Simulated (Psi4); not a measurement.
The Psi4 input:
```
memory 2 GB

molecule mol {
0 3
F     1.091700   -0.611800   -0.382800
C     0.001200    0.004600    0.058400
F    -1.060500   -0.691700   -0.331000
F    -0.056900    1.206900   -0.502900
H     0.024500    0.092000    1.158400
}

set {
  basis def2-sv(p)
  reference uhf
}

energy('scf')
print_variables()
```

**Question.** What is the computed dipole moment (HF/def2-SV(P) run with Psi4)?

**Answer.** 2.76 D

**Question.** What is the computed nuclear repulsion energy (HF/def2-SV(P))?

**Answer.** 134.2493 Eh

**Question.** Give the <S^2> at the level HF/def2-SV(P).

**Answer.** 2.009

**Question.** What total energy does HF/def2-SV(P) give?

**Answer.** -336.0737 Eh

**Question.** Give the number of basis functions at the level HF/def2-SV(P).

**Answer.** 58

These values belong to a triplet, an excited state of trifluoromethane (CHF3), whose ground state is a closed-shell singlet. The SCF solution isn't shown to be the lowest triplet.
